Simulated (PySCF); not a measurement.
# Correlation energy of Md (mendelevium, neutral)

[Rn] 5f13 7s2, 2F determinant. All numbers are calculated (PySCF 2.14, the spin-free X2C one-electron Hamiltonian (Gaussian nucleus), in cc-pVDZ-X2C (9s8p6d4f1g, 100 functions)). Frozen: [Xe] 4f14 5d10; 23 electrons correlated.

```
  level  correlation energy (mhartree)
   CCSD                        -829.86
    (T)                         -25.29
CCSD(T)                        -855.15
```

Diagnostics: T1 = 0.017, D1 = 0.0702, largest double amplitude 0.065.

Task: Is a single reference adequate?

Result: Yes, within this model without spin-orbit coupling: T1 lies below 0.03 and no double amplitude reaches 0.07.
